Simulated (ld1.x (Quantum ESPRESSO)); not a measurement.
What the settings do to the TM potential of astatine (At)

Base potential:

- Element: At
- Generator: ld1.x (Quantum ESPRESSO) 7.5
- Type: norm-conserving Troullier–Martins (Kleinman–Bylander form)
- Functional: PBE
- Relativity: non-relativistic
- Frozen core: [Xe] 4f14 5d10
- Valence charge: 7
- Reference configuration: 6s2 6p5
- Partial waves: 6p (bound): rc 2.45 bohr; 6d channel at 0.05 Ry: rc 2.20 bohr; 6s (bound): rc 1.70 bohr
- Local potential: the s channel
- Core correction: a·sin(br)/r model core, default radius (core density twice the valence density)

Cutoffs, loose and tight: the cutoffs (Ry, on a coarse ladder) from which the occupation-weighted sum of valence levels, in a spherical-Bessel basis at the reference potential, stays within 10 and 1 mRy of its value at 400 Ry. They do not see the model core or the augmentation charge, which bear on the density cutoff. Test errors are all-electron minus pseudo excitation energies from the reference, over the configurations 6s2 6p4; 6s2 6p3; 6s2 6p2; 6s1 6p6; 6s2 6p5.3; 6s1 6p5; 6s2 6p4.5. A dash means not determined; rows that change the core or the reference have their own tests.

A true bound ghost makes a file unfit for plane-wave use even where its test errors are small: the radial tests pick states by their node count and pass the ghost by.

The default core radius of the base comes out at 1.62 bohr.

| change | outcome | cutoff, loose | cutoff, tight | bound ghosts | largest test error (meV) |
| --- | --- | --- | --- | --- | --- |
| base | generated | 40 Ry | 80 Ry | d | -35 |
| wave 6d channel at 0.05 Ry: rc 2.20 bohr becomes 6d channel at 0.05 Ry: rc 2.52 bohr | generated | 40 Ry | 80 Ry | none | -35 |
| wave 6s (bound): rc 1.70 bohr becomes 6s (bound): rc 2.14 bohr | generated | 25 Ry | 40 Ry | d | -39 |
| reference 6s2 6p4.5 | generated | 40 Ry | 80 Ry | d | -99 |
| wave 6p (bound): rc 2.45 bohr becomes 6p (bound): rc 2.68 bohr | generated | 40 Ry | 80 Ry | d | -43 |
| local potential all-electron potential smoothed inside 2.10 bohr (lloc = -2) | generated | 40 Ry | 80 Ry | none | -6.9 |
| functional PBEsol | generated | 40 Ry | 80 Ry | d | -34 |
| wave 6d channel at 0.05 Ry: rc 2.20 bohr becomes 6d channel at -0.08 Ry: rc 2.20 bohr | generated | 40 Ry | 80 Ry | d | -35 |
| all radii but the core radius scaled by about 1.07 (s 1.82, p 2.62, d 2.36 bohr) | generated | 25 Ry | 50 Ry | none | -42 |
| core correction a·sin(br)/r model core inside 2.10 bohr | generated | 40 Ry | 80 Ry | d | -70 |

Timing: 10 timed runs behind this took 1.1 to 1.8 s of wall time each (median 1.2 s), on one thread (processor not recorded).
